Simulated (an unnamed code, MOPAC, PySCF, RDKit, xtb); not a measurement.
Noncovalent pair: GeH4 (SMILES [GeH4]) (first 5 atoms) with CH6Si (SMILES C[SiH3]); geometry from B3LYP-D3(BJ)/def2-TZVP, rigid monomers moved along the line of their centres of mass till Ge1···H10 is 4.35 Å.
(charge 0, multiplicity 1):
```xyz
13

Ge     0.18698    -0.15006     0.20539
H      0.70287    -1.19527     1.20463
H      0.86881    -0.35826    -1.15467
H      0.49695     1.25767     0.73187
H     -1.33267    -0.31166     0.04504
C     -1.36738     0.39608     5.17951
Si     0.38381    -0.00414     5.72220
H     -1.52997     1.47501     5.15464
H     -2.09264    -0.03901     5.86966
H     -1.57535     0.00018     4.18441
H      1.37380     0.65143     4.83511
H      0.62076    -1.46753     5.68607
H      0.61382     0.47256     7.10822
```

Interaction energies are E(AB) − E(A) − E(B) at the monomers' geometry in the complex; basis-set methods are counterpoise corrected. Rows marked so take none. RDKit's UFF carries no charges.

Frozen-core correlation. Filled d and f shells under p-block atoms count as core. CBS: X⁻³ extrapolation of the correlation energy, Hartree–Fock from the larger set. Rows in 6-31G* carry no dispersion term and start afresh at each structure (6-31G* with six Cartesian d functions); the Pople sets are all-electron and without relativity. MP2/6-31G* freezes PySCF's default core, which leaves 3d correlated. The state reached by PM6 isn't checked.

Programs: unnamed code; MOPAC for PM6 (differences of heats of formation); PySCF for 6-31G* rows, the dispersion terms; RDKit for the force fields; xtb for the GFN methods. Values without a source in brackets are computed.

```json
[
 {"level": "UFF", "interaction energy (kcal/mol)": "-0.57"},
 {"level": "GFN-FF", "interaction energy (kcal/mol)": "-0.50"},
 {"level": "PM6", "interaction energy (kcal/mol)": "4.75"},
 {"level": "GFN2-xTB", "interaction energy (kcal/mol)": "-0.75"},
 {"level": "PBE-D3(BJ)/def2-TZVPPD", "interaction energy (kcal/mol)": "-0.54"},
 {"level": "B3LYP/6-31G* (no counterpoise)", "interaction energy (kcal/mol)": "?"},
 {"level": "MP2/6-31G*", "interaction energy (kcal/mol)": "?"},
 {"level": "MP2/def2-TZVPPD", "interaction energy (kcal/mol)": "-0.33"},
 {"level": "MP2/CBS(def2-SVPD, def2-TZVPPD) + ΔCCSD(T)/def2-SVPD", "interaction energy (kcal/mol)": "-0.36"}
]
```

Q: Complete the blanks.

A: 
- B3LYP/6-31G* (no counterpoise), interaction energy (kcal/mol): 0.00
- MP2/6-31G*, interaction energy (kcal/mol): -0.16
